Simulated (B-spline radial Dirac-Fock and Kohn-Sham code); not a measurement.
Calculated with a radial B-spline solver, using relaxed Dirac-Fock hole states (ΔSCF) with Breit and QED corrections and a finite nucleus. No correlation.

Q: Identify the element and charge state from the binding energies below (tabulated ground configuration; the least bound level is included).

```csv
level,binding energy (eV)
K,65744.3
L1,14677.1
L2,14208.7
L3,13143.5
M1,5888.7
"M2,3",5552.3
```

A: Yb⁵⁶⁺: Z = 70 with 14 electrons, [Ne] 3s2 3p2. The hydrogen-like estimate √(E/Ry) = 69.5 for the K level lies 0.5 below Z (screening lowers it, relativity raises it); the outermost level, at 5552.3 eV, fixes the charge.

Q: Identify the element and charge state from the binding energies below (tabulated ground configuration; the least bound level is included).

```csv
level,binding energy (eV)
K,99196.7
L1,18843.9
L2,18122.1
M3,4303.6
M4,3785.7
M5,3657.0
"N6,7",957.1
```

A: Rn²⁷⁺: Z = 86 with 59 electrons, [Kr] 4d10 4f13. The hydrogen-like estimate √(E/Ry) = 85.4 for the K level lies 0.6 below Z (screening lowers it, relativity raises it); the outermost level, at 957.1 eV, fixes the charge.

Q: Identify the element and charge state from the binding energies below (tabulated ground configuration; the least bound level is included).

```
level  binding energy (eV)
    K             186777.7
   L3              31136.5
   M2              14252.8
   M3              11821.3
   N1               7067.0
   N2               6832.7
   N3               5992.3
```

A: Ds⁷⁴⁺: Z = 110 with 36 electrons, [Ar] 3d10 4s2 4p6. The hydrogen-like estimate √(E/Ry) = 117.2 for the K level lies 7.2 above Z (screening lowers it, relativity raises it); the outermost level, at 5992.3 eV, fixes the charge.

Q: Identify the element and charge state from the binding energies below (tabulated ground configuration; the least bound level is included).

| level | binding energy (eV) |
| --- | --- |
| 2s | 15390.7 |
| 2p1/2 | 14736.5 |
| 3p1/2 | 3458.2 |
| 3p3/2 | 2999.4 |
| 4p1/2 | 765.7 |
| 5s | 177.9 |
| 5d5/2 | 49.29 |

A: Tl³⁺: Z = 81 with 78 electrons, [Xe] 4f14 5d10.

Q: An atom or ion in its tabulated ground configuration has these computed binding energies (the last is its least bound level). Which is it?

```tsv
level	binding energy (eV)
K	117331.6
L1	25712.1
L3	21328.5
M1	9568.7
M2	9240.3
M3	8335.9
M4,5	7767.9
```

A: Pa⁶⁶⁺: Z = 91 with 25 electrons, [Ar] 3d7. The hydrogen-like estimate √(E/Ry) = 92.9 for the K level lies 1.9 above Z (screening lowers it, relativity raises it); the outermost level, at 7767.9 eV, fixes the charge.
